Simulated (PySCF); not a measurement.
Species: C₆H₁₀Se.
SMILES: `CC#CC(C)(C)[SeH]`

Jobs on this species (17 atoms, 80 electrons) with PySCF (density fitting). Hardware of each: one thread, Intel Xeon 6975P-C (x86_64), no GPU, on a shared host. Other jobs ran on the host; a repeat could differ by tens of per cent or more. Peak memory is the resident size of the whole Python process, interpreter and libraries included.

```json
{"level and settings": "PBE0/6-31G", "work": "shieldings, charges and field gradients", "basis functions": "101", "SCF cycles": "?", "wall time": "?", "peak memory": "?"}
{"level and settings": "PBE0/6-311G**, fitting basis def2-qzvpp-jkfit", "work": "spin–spin couplings from 16 perturbed nuclei, spin–dipole term left out", "basis functions": "212", "SCF cycles": "11", "wall time": "35 s", "peak memory": "0.94 GiB"}
{"level and settings": "PBE0/cc-pVDZ, fitting basis def2-universal-jkfit, level shift 0.1 Eh", "work": "shieldings, charges and field gradients", "basis functions": "161", "SCF cycles": "10", "wall time": "19 s", "peak memory": "0.71 GiB"}
```

Task: Fill in the missing figures.

Result: 
- PBE0/6-31G; shieldings, charges and field gradients: 9.9 s, 0.64 GiB, 12 SCF cycles

Task: What do all jobs in the table cost together?

Result: About 64 s; the longest takes about 55 % of that, and about 3.5 times as long as the shortest.
